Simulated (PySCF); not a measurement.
# Simulated characterisation data

Computational details: coordinates at the GFN2-xTB level, GIAO PBE0/pcSseg-1 shieldings, in PySCF (isolated molecule, averaged over atoms made equivalent by symmetry, fast rotation or ring inversion, a single conformation, non-relativistic).

δ = σ(ref) − σ, references computed at the same level: 1H and 13C vs TMS. Splittings of carbon signals by F and P are missing where no couplings were computed. Where no couplings were computed, multiplicities follow the n + 1 count of equivalent neighbours, and m marks all less simple cases (inequivalent or close neighbours, rings, F or P nearby). Shifts are as computed. Against solution values, carbons near 30 ppm lie about +3 ppm off and those near 130 ppm about +5 ppm; carbons on Cl a further +6 ppm. Of 1211 compounds with measured shifts, 218 miss one by over three times the rms of a fit or turn the order of signals round; such compounds aren't used in these exercises. Carbons bonded to Cl come out too deshielded.

**1.** SMILES O=C(F)c1cccc(Cl)c1, C7H4ClFO. 1H NMR (600 MHz, computed): δ 8.42 (m, 1H), 8.38 (m, 1H), 7.92 (m, 1H), 7.80 (m, 1H). 13C{1H} NMR (computed): δ 165.0 (C), 147.1 (C), 142.3 (CH), 139.1 (CH), 137.9 (CH), 135.5 (CH), 131.4 (C).

**2.** SMILES C#Cc1ccc(F)c2c1CC=C2, C11H7F. 1H NMR (600 MHz, computed): δ 7.71 (m, 1H), 7.32 (m, 1H), 7.30 (m, 1H), 6.87 (m, 1H), 3.70 (m, 2H), 2.97 (s, 1H). 13C{1H} NMR (computed): δ 166.4, 157.8, 142.4, 137.7, 137.6, 134.3, 119.7, 118.1, 90.0, 86.8, 43.7.

**3.** `InChI=1S/C5H6F3N3O/c1-12-4-2-9-11(10-4)3-5(6,7)8/h2H,3H2,1H3`. 1H NMR (600 MHz, computed): δ 7.23 (s, 1H), 4.72 (m, 2H), 4.13 (s, 3H). 13C{1H} NMR (computed): δ 170.0, 132.3, 126.5, 58.6, 58.3.

Cost: 3 timed runs behind this (PBE0/pcSseg-1 NMR shielding; inputs of 14 to 19 atoms) needed 55 s to 2.3 min of wall time each, on one thread of Arm Neoverse N1 or Arm Neoverse V1 (where recorded). Some hosts were shared with other jobs.
